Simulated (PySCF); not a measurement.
## Substituent effects on chemical shifts

Parent skeleton `[CH2:1]=[CH:2][SiH:3]([C:4]#[N:5])[CH:6]=[O:7]`; one hydrogen on atom 1 is replaced by X. Hydrogens on one atom are averaged.

- shieldings: GIAO PBE0/pcSseg-1
- GFN2-xTB structure
- run in PySCF
- fast rotation and ring inversion assumed for equivalent nuclei, non-relativistic Hamiltonian, one conformer, no solvent

Referencing at the same level of theory: TMS for 13C (σref 186.93) and 29Si (σref 349.16) and 1H (σref 31.72); 15N (σref 267.73) vs NH3; 17O (σref 336.08) vs H2O.

Problem. Give δ (ppm) for X = CH3, CHO, nPr, COOH, CH2CN, cPr, N(SiH3)2, ethynyl, OCHO.

Solution. 
```tsv
X	SMILES	C1	C2	Si3	C4	N5	C6	O7	H(C1)	H(C2)
CH3	C/C=C\[Si@@H](C#N)C=O	165.8	115.2	-85.5	123.0	368.5	237.9	941.4	7.24	5.85
CHO	N#C[Si@@H](C=O)/C=C\C=O	147.9	162.7	-86.5	121.7	359.8	233.8	855.2	7.45	7.48
nPr	CCC/C=C\[Si@@H](C#N)C=O	172.2	116.4	-84.7	125.8	369.4	238.7	942.8	7.07	5.97
COOH	N#C[Si@H](C=O)/C=C\C(=O)O	143.2	159.5	-89.0	122.7	359.3	232.7	839.3	7.06	7.41
CH2CN	N#CC/C=C/[Si@@H](C#N)C=O	156.6	127.9	-68.6	121.3	374.3	235.9	949.9	7.11	5.89
cPr	N#C[Si@H](C=O)/C=C/C1CC1	172.7	113.3	-76.1	123.7	367.4	241.1	943.2	6.19	5.82
N(SiH3)2	N#C[Si@H](C=O)/C=C\N([SiH3])[SiH3]	167.0	83.4	-77.9	126.4	365.6	238.5	934.4	7.09	4.36
ethynyl	C#C/C=C\[Si@@H](C#N)C=O	142.3	135.3	-77.1	120.9	372.2	234.0	931.1	7.02	6.26
OCHO	N#C[Si@@H](C=O)/C=C/OC=O	158.5	100.5	-70.3	120.8	375.4	235.9	942.9	8.49	5.34
```

Problem. Which position responds most, and to which substituents?

Solution. O7: from 839.3 ppm with COOH to 949.9 ppm with CH2CN.

Unscaled 17O shifts of doubly bonded oxygen tend to come out too high, by tens of ppm or more. Experimental scales use liquid or dissolved standards, which lie at an offset from isolated NH3 (liquid NH3: subtract about 20 ppm) and H2O (liquid H2O: subtract about 36 ppm). Unscaled 15N shifts of sp2 nitrogen come out 20 to 40 ppm too high even then.

Time and hardware: 9 timed runs behind this (PBE0/pcSseg-1 NMR shielding; inputs of 14 to 21 atoms) needed 95 s to 3.5 min of wall time each (median 2 min), on one thread of Intel Xeon at 2.5 GHz. The hosts were shared with other jobs.
